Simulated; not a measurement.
Program: an electronic-structure code.

Input:

```yaml
crystal:
  periodic: [false, false, false]
  atoms:
    - { symbol: Al, position_ang: [-0.2254, 0.7736, -0.3012] }
    - { symbol: "N", position_ang: [0.6988, -0.8612, 0.9157] }
    - { symbol: C, position_ang: [0.7909, -2.2802, 0.6426] }
    - { symbol: C, position_ang: [-1.1574, 0.145, -1.938] }
    - { symbol: C, position_ang: [-0.5957, 2.3268, 0.8802] }
    - { symbol: H, position_ang: [1.4834, -0.0684, 0.1623] }
    - { symbol: H, position_ang: [1.7625, 0.6166, -0.4906] }
    - { symbol: H, position_ang: [0.8392, -0.6893, 1.9062] }
    - { symbol: H, position_ang: [0.0563, -2.8532, 1.2199] }
    - { symbol: H, position_ang: [0.6061, -2.4471, -0.4191] }
    - { symbol: H, position_ang: [1.7878, -2.6703, 0.8834] }
    - { symbol: H, position_ang: [-1.339, -0.9347, -1.9274] }
    - { symbol: H, position_ang: [-2.132, 0.6274, -2.0732] }
    - { symbol: H, position_ang: [-0.5783, 0.3499, -2.8452] }
    - { symbol: H, position_ang: [-0.838, 2.0325, 1.9074] }
    - { symbol: H, position_ang: [0.2726, 2.9909, 0.9506] }
    - { symbol: H, position_ang: [-1.4319, 2.9415, 0.5264] }
magnetization:
  spin_polarized: true
basis:
  gaussian: { orbitals: STO-3G }
hamiltonian:
  xc: r2scan
md:
  timestep: 0.5
  n_steps: 25
  ensemble: langevin
  temperature: 100.0
  initial_velocities: maxwell_boltzmann
  seed: 767725
```

Launched with:

```bash
$ dft run input.yaml --threads 1 --pin off --max-ram 2048MiB --backend cpu --events-out ev --progress --plain --runs-dir out
```

Problem. Does this input run?

Solution. The input was rejected before any iteration.

```
Error: YAML parse error: error: line 30 column 13: unknown variant `langevin`, expected one of nve, nve_milne, nvt_langevin, nvt_nose_hoover, npt_langevin
  --> <input>:30:13
   |
28 |   timestep: 0.5
29 |   n_steps: 25
30 |   ensemble: langevin
   |             ^ unknown variant `langevin`, expected one of nve, nve_milne, nvt_langevin, nvt_nose_hoover, npt_langevin
31 |   temperature: 100.0
32 |   initial_velocities: maxwell_boltzmann
```

Run time: the r2SCAN/STO-3G dynamics run behind this (17 atoms in its input) lasted 0.02 s of wall time on one thread of Arm Neoverse V2. The host was shared, and the program was a development build.
